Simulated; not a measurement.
Br4+, 31 electrons, occupied as [Ar] 3d9 4s2 4p1 5p1 (not the ground configuration). Method: scalar-relativistic Kohn-Sham, AM05, spin-polarised, spherical densities, finite nucleus; open shells are filled with parallel spins first; Fermi nuclear charge, rms radius 4.1629 fm; computed with a radial shooting solver on a logarithmic mesh with Libxc functionals.

Local quantities along the radius. ELF = 1/(1 + alpha^2) is the electron localisation function; alpha = (tau - tau_W)/tau_unif compares the Pauli kinetic energy density with that of the uniform gas (summed over spins); r v_xc is r times the local exchange-correlation potential of spin up (hartree bohr). tau is taken from the large components.

r (bohr),ELF,alpha,r v_xc
0.001663,1.000,0.01935,-0.05597
0.0022,1.000,0.01960,-0.07130
0.002911,1.000,0.02038,-0.09113
0.003852,1.000,0.02185,-0.1164
0.005138,0.999,0.02439,-0.1489
0.006798,0.999,0.02841,-0.1879
0.008995,0.999,0.03504,-0.2345
0.012,0.998,0.04692,-0.2897
0.01587,0.995,0.06852,-0.3486
0.021,0.987,0.1126,-0.4080
0.02779,0.957,0.2129,-0.4608
0.03706,0.819,0.4700,-0.4989
0.04904,0.489,1.022,-0.5177
0.06489,0.297,1.540,-0.5518
0.08585,0.428,1.155,-0.6522
0.1145,0.711,0.6368,-0.7740
0.1515,0.787,0.5198,-0.8616
0.2005,0.566,0.8751,-0.8637
0.2652,0.248,1.740,-0.8464
0.3538,0.470,1.062,-0.9928
0.4681,0.754,0.5706,-1.136
0.6193,0.738,0.5962,-1.142
0.826,0.414,1.189,-0.9684
1.093,0.209,1.944,-0.8349
1.446,0.519,0.9627,-0.8591
1.913,0.302,1.521,-0.7026
2.552,0.034,5.298,-0.5136
3.377,0.363,1.324,-0.7546
4.468,0.369,1.309,-0.5458
5.911,0.054,4.191,-0.3251
7.884,0.001,39.91,-0.1797

On this mesh the ELF has minima near r = 0.065, 0.27, 1.1, 2.6 bohr, which separate the shells, and maxima near 0.0017 (1.00), 0.15 (0.79), 0.54 (0.78), 1.7 (0.58), 3.9 (0.46).

The calculation behind this took 0.23 s of wall time on one thread (processor not recorded).
